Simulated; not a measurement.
A set of 12 reactions (hydrogenolysis), with CCSD(T)/CBS values in kJ/mol:

| reaction | ΔE |
| --- | --- |
| `BC(=O)CCl` + H₂ → `O=CCCl` + BH₃ | -9.0 |
| `C[SiH2]C=N` + H₂ → `N=C[SiH3]` + CH₄ | -22.9 |
| `[Cl][Sn]([Cl])([Cl])[Cl]` + H₂ → `[Cl][SnH]([Cl])[Cl]` + HCl | 58.9 |
| `FC1=C([SiH3])N1` + H₂ → `[SiH3]C1=CN1` + H–F | -108.0 |
| `[OH][SnH2][SH]` + H₂ → `[OH][SnH3]` + H₂S | 55.1 |
| `F/C=C(/Cl)Br` + H₂ → `F/C=C/Br` + HCl | -95.6 |
| `FC1=C[C@H](F)[C@H]1F` + H₂ → `F[C@@H]1C=C[C@H]1F` + H–F | -96.7 |
| `C[Si](O)(F)[AlH][OH]` + H₂ → `C[SiH](O)F` + `[OH][AlH2]` | -34.2 |
| `O[Si]1(Cl)CN1` + H₂ → `O[SiH]1CN1` + HCl | 75.8 |
| `N[SiH2]I` + H₂ → `[SiH3]I` + NH₃ | 38.8 |
| `CO[SiH2]CF` + H₂ → `FC[SiH3]` + CH₃OH | 75.1 |
| `BC(=C)S` + H₂ → `BC=C` + H₂S | -54.3 |

Program: an electronic-structure code. Geometries: PBE0-D4/def2-TZVP. ΔE: electronic, gas phase. CCSD(T)/CBS is the MP2 limit (def2-TZVPP, def2-QZVPP) plus CCSD(T) − MP2 in def2-TZVPP, frozen cores. This one scheme is used for every species. Double bonds are as drawn, so ΔE can hold a change between cis and trans. Functionals use def2-TZVPP. B3LYP here is the variant with VWN-RPA as its local correlation; programs differ in this. Elements past krypton have def2 core potentials. For Br, I, Sn outer-core shells are correlated without core-valence functions, which leaves a few kJ/mol of doubt a bond. Scalar relativity is left out up to krypton. One conformer a species, not always the lowest. Close contacts that the SMILES don't draw, and that count in the energies: Cl···B 2.37 Å in `BC(=O)CCl`.

**Question.** Give the mean, mean absolute and largest difference (level minus CCSD(T)/CBS, kJ/mol) for: PBE-D4, B3LYP-D4, ωB97X-V, PBE, r2SCAN, PBE0, B3LYP, HF/def2-TZVPP, MP2/def2-TZVPP, CCSD(T)/def2-TZVPP, HF/def2-QZVPP, MP2/def2-QZVPP, SCS-MP2/def2-QZVPP, CCSD/CBS(def2). (Best estimate.)

**Answer.** The program gave:
| level | mean | mean absolute | largest |
| --- | --- | --- | --- |
| PBE-D4 | 9.9 | 11.4 | 29.8 |
| B3LYP-D4 | 3.7 | 5.0 | 21.6 |
| ωB97X-V | 0.7 | 4.9 | 16.9 |
| PBE | 5.0 | 11.2 | 29.2 |
| r2SCAN | 7.6 | 7.7 | 28.7 |
| PBE0 | -1.0 | 7.5 | 16.2 |
| B3LYP | -4.3 | 10.1 | 20.6 |
| HF/def2-TZVPP | -20.2 | 20.4 | -46.9 |
| MP2/def2-TZVPP | 2.9 | 3.7 | 5.9 |
| CCSD(T)/def2-TZVPP | -2.3 | 4.3 | -9.2 |
| HF/def2-QZVPP | -20.1 | 20.3 | -47.4 |
| MP2/def2-QZVPP | 4.3 | 5.3 | 7.7 |
| SCS-MP2/def2-QZVPP | -0.8 | 2.5 | -8.4 |
| CCSD/CBS(def2) | -5.3 | 5.3 | -9.2 |

The largest T1 diagnostic in the set is 0.015, for `BC(=O)CCl` (customary mark 0.02).

CCSD(T)/CBS is a level of theory with its own doubt, and the functionals carry their triple-zeta basis error, so these figures describe this set and don't rank the functionals.

Wall times of runs on species here (2 to 12 atoms): PBE-D4/def2-TZVPP single point (33 runs), 0.1 to 3.5 s each on 2 to 4 threads, plus one NVIDIA H100 GPU for one of the runs; wB97X-V/def2-TZVPP single point (33 runs), 0.15 to 11 s each on 2 to 4 threads, plus one NVIDIA H100 GPU for one of the runs; MP2/def2-QZVPP single point (22 runs), 4.6 to 41 s each on 2 to 4 threads, plus one NVIDIA H100 GPU for one of the runs; PBE0-D4/def2-TZVP vibrational analysis (29 runs), 0.15 s to 3 min each on 2 to 4 threads. They ran on various AMD EPYC, Arm Neoverse and Intel Xeon processors (where recorded). Some hosts and some GPUs were shared, and the program was a development build.
